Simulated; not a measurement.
Md3+, 98 electrons, occupied as [Xe] 4f14 5d10 5f13 6s1 6p6 (not the ground configuration).

Calculated with a radial shooting solver on a logarithmic mesh with Libxc functionals: scalar-relativistic Kohn-Sham, LDA (Slater exchange, Perdew-Wang correlation), spin-polarised, spherical densities, finite nucleus; open shells are filled with parallel spins first (spin-orbit coupling, left out, can overturn this in heavy ions); Fermi nuclear charge, rms radius 5.89 fm (estimated from 0.836 A^(1/3) + 0.57 fm).

Energy parts (eV):
| part | energy |
|---|---|
| total | -968388.08 |
| kinetic | 1189328.81 |
| electron-nucleus | -2495967.20 |
| Hartree | 353030.77 |
| exchange-correlation | -14780.47 |

Orbitals (lengths in bohr, moments of r in powers of bohr; r(max) is where P^2 peaks; r(90%) holds 90 % of the orbital's charge):
orbital  occ.  eigenvalue (eV)    r(max)   <1/r>      <r^2>  r(90%)
1s up       1        -146135.8  0.006782   146.6  0.0001990  0.0221
1s down     1        -146135.7  0.006782   146.6  0.0001990  0.0221
2s up       1        -28380.77   0.04157   34.63   0.002934  0.0778
2s down     1        -28380.70   0.04157   34.63   0.002934  0.0778
2p up       3        -22722.93   0.03660   27.26   0.002775  0.0779
2p down     3        -22722.87   0.03660   27.26   0.002775  0.0779
3s up       1        -7393.011    0.1185   12.63    0.01885   0.189
3s down     1        -7392.806    0.1185   12.63    0.01885   0.189
3p up       3        -5855.156    0.1237   10.60    0.02107   0.202
3p down     3        -5854.945    0.1237   10.60    0.02107   0.202
3d up       5        -4706.612    0.1016   9.712    0.01770   0.190
3d down     5        -4706.429    0.1016   9.712    0.01770   0.190
4s up       1        -2000.902    0.2628   5.541    0.08532   0.393
4s down     1        -2000.711    0.2628   5.541    0.08532   0.393
4p up       3        -1500.490    0.2856   4.737     0.1025   0.433
4p down     3        -1500.298    0.2856   4.737     0.1025   0.433
4d up       5        -1063.166    0.2880   4.271     0.1107   0.458
4d down     5        -1062.957    0.2880   4.271     0.1107   0.457
4f up       7        -623.3474    0.2456   3.932     0.1041   0.459
4f down     7        -623.0997    0.2456   3.932     0.1041   0.459
5s up       1        -484.3644    0.5329   2.576     0.3454   0.783
5s down     1        -483.7595    0.5328   2.577     0.3452   0.783
5p up       3        -322.8211    0.5981   2.179     0.4486   0.898
5p down     3        -322.0806    0.5979   2.181     0.4480   0.897
5d up       5        -172.2914    0.6663   1.830     0.6046    1.06
5d down     5        -171.3826    0.6659   1.832     0.6033    1.06
5f up       7         -35.9309    0.8041   1.275      1.311    1.65
5f down     6         -34.8644    0.8025   1.274      1.324    1.66
6s up       1         -92.3904     1.114   1.093      1.652    1.73
6s down     0         -91.1890     1.114   1.091      1.660    1.73
6p up       3         -54.6393     1.355  0.8464      2.612    2.20
6p down     3         -53.7262     1.359  0.8406      2.646    2.21

The highest occupied level is 5f down at -34.864 eV. The configuration is held as typed, so some empty levels lie below it. Summed over all electrons, <r^2> = 47.68 bohr^2, which gives a Langevin (diamagnetic) susceptibility term of -37.8 x 10^-6 cm^3/mol. The spin density at the nucleus is 3776 e/bohr^3 (1s 11, 2s 2, 3s -4, 4s 3, 5s -17, 6s 3781). The density falls to 0.001 e/bohr^3 at r = 3.29 bohr.

The calculation behind this needed 0.32 s on one thread (processor not recorded).
